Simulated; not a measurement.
Question: At13+, 72 electrons, occupied as [Kr] 4d10 4f14 5s1 5p6 5d5 (not the ground configuration). Calculated with a radial shooting solver on a logarithmic mesh with Libxc functionals: scalar-relativistic Kohn-Sham, PBEsol, spin-polarised, spherical densities, finite nucleus; open shells are filled with parallel spins first (spin-orbit coupling, left out, can overturn this in heavy ions); Fermi nuclear charge, rms radius 5.5391 fm. Some entries of the table are withheld. Estimate them.

orbital  occ.  eigenvalue (Ry)  <r^2> (bohr^2)  r(max) (bohr)
1s up       1        -7061.265       0.0003254       0.009306
1s down     1        -7061.242       0.0003254       0.009306
2s up       1        -1295.155        0.004913        0.05435
2s down     1        -1295.075        0.004912        0.05435
2p up       3        -1104.891        0.004237        0.04556
2p down     3        -1104.822        0.004237        0.04556
3s up       1        -329.4715         0.03152         0.1533
3s down     1        -329.4269         0.03151         0.1533
3p up       3        -275.4604         0.03293         0.1542
3p down     3        -275.4131         0.03293         0.1542
3d up       5        -222.7732         0.02730         0.1256
3d down     5        -222.7085         0.02729         0.1256
4s up       1        -91.03294          0.1486         0.3433
4s down     1        -90.94627          0.1486         0.3433
4p up       3        -73.30343          0.1708         0.3633
4p down     3        -73.21573          0.1705         0.3634
4d up       5        -53.53792          0.1890         0.3678
4d down     5        -53.43328          0.1884         0.3679
4f up       7        -31.89845             (1)         0.3261
4f down     7        -31.77473             (2)         0.3261
5s up       1        -30.59813          0.6526            (3)
5s down     0        -30.11718          0.6476            (4)
5p up       3        -25.14528          0.8005         0.8004
5p down     3        -24.61570          0.7978         0.7969
5d up       5        -18.76583             (5)         0.9035
5d down     0        -18.22484             (6)         0.9011

Answer: 
(1) 4f up <r^2> (bohr^2): 0.2020
(2) 4f down <r^2> (bohr^2): 0.2000
(3) 5s up r(max) (bohr): 0.7271
(4) 5s down r(max) (bohr): 0.7238
(5) 5d up <r^2> (bohr^2): 1.054
(6) 5d down <r^2> (bohr^2): 1.062

Timing: the calculation behind this took 0.33 s (wall time) on one thread (processor not recorded).
